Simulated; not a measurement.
C₂H₆N, charge -1, singlet, at a GFN2-xTB geometry (a state made from the parent by changing its charge) (a gas-phase anion, which may not be bound at this level); CCSD/3-21G.

The program was given this input:
Input:
```yaml
crystal:
  periodic: [false, false, false]
  atoms:
    - {symbol: C, position_ang: [1.15126027, -0.02803596, 0.09348574]}
    - {symbol: N, position_ang: [-0.03481890, 0.23113525, -0.59367634]}
    - {symbol: C, position_ang: [-1.13380050, -0.08786566, 0.20421031]}
    - {symbol: H, position_ang: [1.29868286, -1.11798318, 0.42434344]}
    - {symbol: H, position_ang: [1.28649461, 0.55232835, 1.07535851]}
    - {symbol: H, position_ang: [2.01823511, 0.22309803, -0.53461814]}
    - {symbol: H, position_ang: [-1.19146085, -1.18318258, 0.54500548]}
    - {symbol: H, position_ang: [-2.06932891, 0.11607341, -0.33655174]}
    - {symbol: H, position_ang: [-1.20364910, 0.48712896, 1.19602055]}
basis:
  gaussian:
    orbitals: 3-21G.json
total_charge: -1
magnetization: {spin_polarized: false}
correlation: {method: ccsd}
```
The basis file holds 3-21G in the JSON format of the Basis Set Exchange.

Problem. Write the output that the program gives for this input, abridged.

Solution. 
```
Functional definition: HF
509 factors; integrals over basis functions are off by at most 8.7e-4 eV
mean field evaluation 1: about -3612.2825 eV, gradient 2.1e1 eV
mean field evaluation 2: about -3612.2743 eV, gradient 2.1e1 eV
mean field evaluation 4: about -3613.4720 eV, gradient 2.7e0 eV
mean field evaluation 8: about -3613.4889 eV, gradient 8.6e-5 eV
mean field evaluation 16: about -3613.4881 eV, gradient 3.8e-1 eV
mean field -3613.48887200 eV, -132.7932667353 hartree, gradient 3.0e-6 eV, S^2 0.000000; 0 other end points of the search recorded, 0 dependent functions left out
3 core orbitals not correlated
reference -3613.48887200 eV, -132.7932667353 hartree; 10, 10 occupied and 26, 26 virtual orbitals, 509 factors
second order -8.09287366 eV of doubles, -0.00000000 eV of singles
cycle   1  -8.57260110 eV  change   -4.8e-1 eV  update   8.4e-2
cycle   2  -8.89832707 eV  change   -3.3e-1 eV  update   2.6e-2
cycle   3  -8.98324877 eV  change   -8.5e-2 eV  update   1.4e-2
cycle   4  -8.98267879 eV  change    5.7e-4 eV  update   3.4e-3
cycle   5  -8.98152481 eV  change    1.2e-3 eV  update   1.3e-3
cycle   6  -8.98111611 eV  change    4.1e-4 eV  update   3.9e-4
cycle   7  -8.98090142 eV  change    2.1e-4 eV  update   1.1e-4
cycle   8  -8.98091870 eV  change   -1.7e-5 eV  update   3.3e-5
cycle   9  -8.98090975 eV  change    8.9e-6 eV  update   8.8e-6
Total energy: -3622.46978175 eV, -133.1233090812 hartree
```
